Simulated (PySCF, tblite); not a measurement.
Isomers of C3H14N4Si, one GFN2-xTB conformer each. Single-point energies are computed at PBE0/pcSseg-1 (PySCF, gas phase, no added dispersion term), electronic only.

```csv
SMILES,GFN2-xTB relative energy (kcal/mol)
CN[Si@@H](N)NCCN,0.0
NCC(CN)N[SiH2]N,15.1
```

Conformers: `[CH3:1][NH:2][Si@@H:3]([NH2:4])[NH:5][CH2:6][CH2:7][NH2:8]` with C1–N2–Si3–N4 175°, N2–Si3–N4–H -177° and 38°, N2–Si3–N5–C6 168°, Si3–N5–C6–C7 93°, N5–C6–C7–N8 -62°; `[NH2:1][CH2:2][CH:3]([CH2:4][NH2:5])[NH:6][SiH2:7][NH2:8]` with H–N1–C2–C3 175° and -66°, N1–C2–C3–C4 177°, C2–C3–C4–N5 -168°, C3–C4–N5–H -51° and -169°, C2–C3–N6–Si7 -83°.

**Question.** What does PBE0/pcSseg-1 give for the same structures?

**Answer.** 
```tsv
SMILES	PBE0/pcSseg-1 E (Eh)	PBE0/pcSseg-1 (kcal/mol)	GFN2-xTB (kcal/mol)	point group
CN[Si@@H](N)NCCN	-630.74267	0.0	0.0	C1
NCC(CN)N[SiH2]N	-630.70411	24.2	15.1	C1
```

Both levels put the same isomer lowest. 

**Question.** Which frontier levels, dipoles and rotational constants go with these structures?

**Answer.** 
| SMILES | HOMO (eV, PBE0/pcSseg-1) | LUMO (eV) | dipole (D) | A, B, C (MHz) |
| --- | --- | --- | --- | --- |
| CN[Si@@H](N)NCCN | -6.25 | 1.21 | 1.02 | 2783, 974.6, 776.1 |
| NCC(CN)N[SiH2]N | -6.53 | 1.02 | 0.82 | 1746, 1254, 818.8 |

**Question.** What happens when harmonic zero-point energies from GFN2-xTB frequencies are added?

**Answer.** 
| SMILES | ZPE (kcal/mol) | electronic (kcal/mol) | with ZPE (kcal/mol) |
| --- | --- | --- | --- |
| CN[Si@@H](N)NCCN | 116.6 | 0.0 | 0.0 |
| NCC(CN)N[SiH2]N | 115.7 | 24.2 | 23.3 |

The zero-point energies span 0.9 kcal/mol. The order is unchanged.

Wall-clock times with 22 atoms in the input: PBE0/pcSseg-1 NMR shielding in PySCF (2 runs), 56 to 59 s each. They ran on one thread of Arm Neoverse V1. The times give a sense of scale. The hosts were shared, so the times are rough.
